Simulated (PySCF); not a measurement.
C2H4N2OSi, SMILES N#C/N=C/O[SiH3]. Atoms are numbered in the order given.

```xyz
10

N     -0.3735    -3.3382     0.0000
C     -0.2400    -2.1809     0.0000
N     -0.1934    -0.8497     0.0000
C      0.9199    -0.2118     0.0000
O      0.9500     1.1012     0.0000
Si    -0.5065     2.0437     0.0000
H      1.9156    -0.6837     0.0000
H     -1.2760     1.7523    -1.2327
H     -1.2760     1.7523     1.2327
H      0.0161     3.4299     0.0000
```
Charge 0, spin multiplicity 1.

Coordinates come from a B3LYP-D3(BJ)/def2-SVP optimisation. The structure was generated by enumeration; whether it is a known compound was not checked. One conformer was computed; it need not be the lowest.

All values below come from PySCF with PBE/def2-TZVP.

ESP charges are fitted to the potential on shells at 1.4 to 2.0 van der Waals radii. Atomic charges (e):

```tsv
atom	Löwdin	ESP fit	IAO	meta-Löwdin
N1	0.04	-0.49	-0.29	-0.26
C2	-0.33	0.44	0.21	0.16
N3	0.14	-0.37	-0.30	-0.26
C4	-0.32	0.39	0.25	0.26
O5	0.18	-0.31	-0.50	-0.47
Si6	0.24	0.35	0.78	0.66
H7	0.14	0.08	0.16	0.13
H8	-0.03	-0.03	-0.10	-0.07
H9	-0.03	-0.03	-0.10	-0.07
H10	-0.03	-0.03	-0.11	-0.07
```

Question: Give the Mayer and Wiberg (Löwdin basis) orders of the bonds. (Estimate from the structure and the level; the computed values follow.)

Answer: 
```csv
bond,Mayer,Wiberg
N1–C2,3.03,3.26
C2–N3,1.24,1.65
N3–C4,1.61,2.03
C4–O5,1.28,1.85
O5–Si6,0.96,1.28
C4–H7,0.94,0.86
Si6–H8,0.94,0.96
Si6–H9,0.94,0.96
Si6–H10,0.94,0.97
```
